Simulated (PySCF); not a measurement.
## Vertical ionisation energy: calculation against experiment

Energies: ωB97X-D3(BJ)/ma-def2-TZVP (PySCF, density fitting, integration grid level 2) on PBE0-D3(BJ)/def2-SVP structures. The prefix ma- adds one diffuse s and one diffuse p function on all atoms but H.

| molecule | computed / eV | measured / eV | difference |
| --- | --- | --- | --- |
| `Nc1ccc(F)cc1F` (C6H5F2N) | 8.09 | 8.54 | -0.45 |
| methylsulfanylsilane, `CS[SiH3]` (CH6SSi) | 9.29 | 9.10 | 0.19 |
| tetrahydrofuran, `C1CCOC1` (C4H8O) | 9.81 | 9.65 | 0.16 |
| `C=CCO` (C3H6O) | 9.95 | 10.22 | -0.27 |
| `CC` (C2H6) | 12.44 | 12.00 | 0.44 |

Measured values: NIST Chemistry WebBook, evaluated or the median of agreeing entries (photoelectron band maxima). Mean signed difference 0.01 eV, mean absolute 0.30 eV, over these rows.

**Question.** What do calculation and experiment give for `O=C(O)C(=O)O` (C2H2O4)?

**Answer.** Computed 11.03 eV, measured 11.20 eV.

Timing: 6 timed runs behind this (inputs of 8 to 14 atoms) took 76 s to 38 min of wall time each (median 9.7 min), on one thread of various Arm Neoverse and Intel Xeon processors. The hosts were shared with other jobs, which can slow a run.
